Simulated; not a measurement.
Q: Charge is removed step by step from the 3p (averaged over the sub-levels emptied) level of the titanium ion Ti8+, starting from [Ne] 3s2 3p2. Code: a radial shooting solver on a logarithmic mesh with Libxc functionals. Model: Dirac Kohn-Sham, BLYP, spin-unpolarised, spherical densities, finite nucleus; open shells are shared between the two j in proportion to 2j + 1; Fermi nuclear charge, rms radius 3.5921 fm. At the starting occupation the eigenvalue is -178.57 eV. Estimate the energy to remove one whole electron from this level, the eigenvalue at the end, and how far E(n) bends from a straight line.

A: Delta-SCF 190.74 eV; final eigenvalue -203.02 eV; the deviation from the straight line is -3.057 eV at 0.5 electron removed, the largest on the grid computed. Slater's transition state (half an electron removed) gives 190.71 eV. Integrating minus the eigenvalue over the occupation (Janak's theorem) gives 190.74 eV. The mean slope of the eigenvalue, de/dn, is 24.5 eV per electron. Ionisation energy of Ti8+ in the NIST Atomic Spectra Database: 192.1 eV (semi-empirical).

Beside tabulated values, note that spin-unpolarised runs miss the spin-polarisation part of the exchange energy of open shells.

Time and hardware: 9 timed runs behind this took 0.08 to 0.09 s of wall time each (median 0.08 s), on one thread (processor not recorded).
